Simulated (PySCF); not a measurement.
A mixed set of molecules.

All values: CAM-B3LYP/def2-SVPD (PySCF) at PBE0-D3(BJ)/def2-SVP geometries, gas phase, one conformer each. Core orbitals are frozen in the response; Δα² is half the sum of the squared differences of the principal polarisabilities. Atoms past krypton carry effective core potentials. The calculation is non-relativistic apart from the core potentials, for selenium too.

(1) Rank by dipole moment, highest first.
A. `[H][In]([H])([H])<-[Se](C)C` (In(SeMe2)H3)
B. `[SiH3:1][C:2]#[C:3][SiH2:4][O:5][SiH3:6]` with C3–Si4–O5–Si6 22°
C. `[N:1]#[C:2][CH2:3][CH2:4][Cl:5]` with C2–C3–C4–Cl5 180°
D. `[O:1]=[S@@:2]1[CH2:3][CH2:4][c:5]2[cH:6][cH:7][cH:8][cH:9][c:10]21` with O1–S2–C3–C4 -73°, S2–C3–C4–C5 -37°, C3–C4–C5–C6 -159°, O1–S2–C10–C9 -89°
E. InEt2(SMe) (`C[CH2][In]([CH2]C)[S]C`)

(2) Rank by vertical ionisation energy (ΔSCF), lowest first.
A. `O=[N+]([O-])O`
B. `[SiH3]C#C[SiH2]O[SiH3]`
C. `C=C[S@@](=O)C1=CC=CC=C1`
D. `O=NOO`
E. `[H][In]([H])([H])<-[Se](C)C`
F. `CC(C)F`

(3) Rank by HOMO energy, lowest first.
A. `[H][In]([H])([H])<-[Se](C)C`
B. `[O-][N+](=O)O`
C. `O=[S@@]1CCc2ccccc21`
D. `[SiH3]C#C[SiH2]O[SiH3]`
E. `CC(C)F`
F. `[S](C)[In]([CH2]C)[CH2]C`

## Answers

(1) D (4.57 D), A (4.08 D), E (2.60 D), C (2.10 D), B (0.68 D).

(2) C (8.80 eV), E (9.39 eV), B (10.23 eV), D (11.42 eV), F (11.83 eV), A (12.75 eV).

(3) B (-11.24 eV), E (-10.72 eV), D (-9.50 eV), A (-8.64 eV), C (-8.11 eV), F (-7.71 eV).

All values together:

```json
{"SMILES": "O=NOO", "formula": "HNO3", "μ (D)": "2.01", "HOMO (eV)": "-10.00", "LUMO (eV)": "-1.43", "α (Å³)": "3.90", "Δα (Å³)": "3.05", "electrons": "32", "α per electron (Å³)": "0.122", "ΔSCF removal energy (eV)": "11.42"}
{"SMILES": "C[CH2][In]([CH2]C)[S]C", "formula": "C5H13InS", "μ (D)": "2.60", "HOMO (eV)": "-7.71", "LUMO (eV)": "-0.16", "α (Å³)": "18.35", "Δα (Å³)": "7.27", "electrons": "108", "α per electron (Å³)": "0.170", "ΔSCF removal energy (eV)": "–"}
{"SMILES": "N#CCCCl", "formula": "C3H4ClN", "μ (D)": "2.10", "HOMO (eV)": "-10.51", "LUMO (eV)": "0.59", "α (Å³)": "8.06", "Δα (Å³)": "4.49", "electrons": "46", "α per electron (Å³)": "0.175", "ΔSCF removal energy (eV)": "–"}
{"SMILES": "[SiH3]C#C[SiH2]O[SiH3]", "formula": "C2H8OSi3", "μ (D)": "0.68", "HOMO (eV)": "-9.50", "LUMO (eV)": "0.01", "α (Å³)": "15.82", "Δα (Å³)": "6.89", "electrons": "70", "α per electron (Å³)": "0.226", "ΔSCF removal energy (eV)": "10.23"}
{"SMILES": "O=[N+]([O-])O", "formula": "HNO3", "μ (D)": "2.47", "HOMO (eV)": "-11.24", "LUMO (eV)": "-1.08", "α (Å³)": "3.72", "Δα (Å³)": "2.06", "electrons": "32", "α per electron (Å³)": "0.116", "ΔSCF removal energy (eV)": "12.75"}
{"SMILES": "O=[S@@]1CCc2ccccc21", "formula": "C8H8OS", "μ (D)": "4.57", "HOMO (eV)": "-8.11", "LUMO (eV)": "-0.03", "α (Å³)": "16.59", "Δα (Å³)": "8.11", "electrons": "80", "α per electron (Å³)": "0.207", "ΔSCF removal energy (eV)": "8.68"}
{"SMILES": "C=C[S@@](=O)c1ccccc1", "formula": "C8H8OS", "μ (D)": "3.96", "HOMO (eV)": "-8.19", "LUMO (eV)": "0.06", "α (Å³)": "17.32", "Δα (Å³)": "8.38", "electrons": "80", "α per electron (Å³)": "0.217", "ΔSCF removal energy (eV)": "8.80"}
{"SMILES": "[H][In]([H])([H])<-[Se](C)C", "formula": "C2H9InSe", "μ (D)": "4.08", "HOMO (eV)": "-8.64", "LUMO (eV)": "0.39", "α (Å³)": "14.66", "Δα (Å³)": "2.65", "electrons": "104", "α per electron (Å³)": "0.141", "ΔSCF removal energy (eV)": "9.39"}
{"SMILES": "CC(C)F", "formula": "C3H7F", "μ (D)": "2.01", "HOMO (eV)": "-10.72", "LUMO (eV)": "1.35", "α (Å³)": "5.99", "Δα (Å³)": "0.67", "electrons": "34", "α per electron (Å³)": "0.176", "ΔSCF removal energy (eV)": "11.83"}
```

Conformers: `[O:1]=[N:2][O:3][OH:4]` with O1–N2–O3–O4 -176°, N2–O3–O4–H -101°; `C[CH2][In]([CH2]C)[S]C`; `[N:1]#[C:2][CH2:3][CH2:4][Cl:5]` with C2–C3–C4–Cl5 180°; `[SiH3:1][C:2]#[C:3][SiH2:4][O:5][SiH3:6]` with C3–Si4–O5–Si6 22°; `[O:1]=[N+:2]([O-:3])[OH:4]` with O1–N2–O4–H 0°; `[O:1]=[S@@:2]1[CH2:3][CH2:4][c:5]2[cH:6][cH:7][cH:8][cH:9][c:10]21` with O1–S2–C3–C4 -73°, S2–C3–C4–C5 -37°, C3–C4–C5–C6 -159°, O1–S2–C10–C9 -89°; `[CH2:1]=[CH:2][S@@:3](=[O:4])[c:5]1[cH:6][cH:7][cH:8][cH:9][cH:10]1` with C1–C2–S3–O4 9°, C2–S3–C5–C6 -100°.

A dash marks a removal energy that wasn't run or isn't settled.

**Question.** By how much does the ΔSCF value exceed −ε(HOMO) over the species that have both?

**Answer.** By 0.57 to 1.52 eV, 0.96 eV on average, over 7 species.

Run times: 9 timed runs behind this (TDDFT CAM-B3LYP/def2-SVPD; inputs of 5 to 20 atoms) took 10 s to 12 min of wall time each (median 2.6 min), on one thread of various Arm Neoverse and Intel Xeon processors (where recorded). Some hosts were shared with other jobs, which can slow a run.
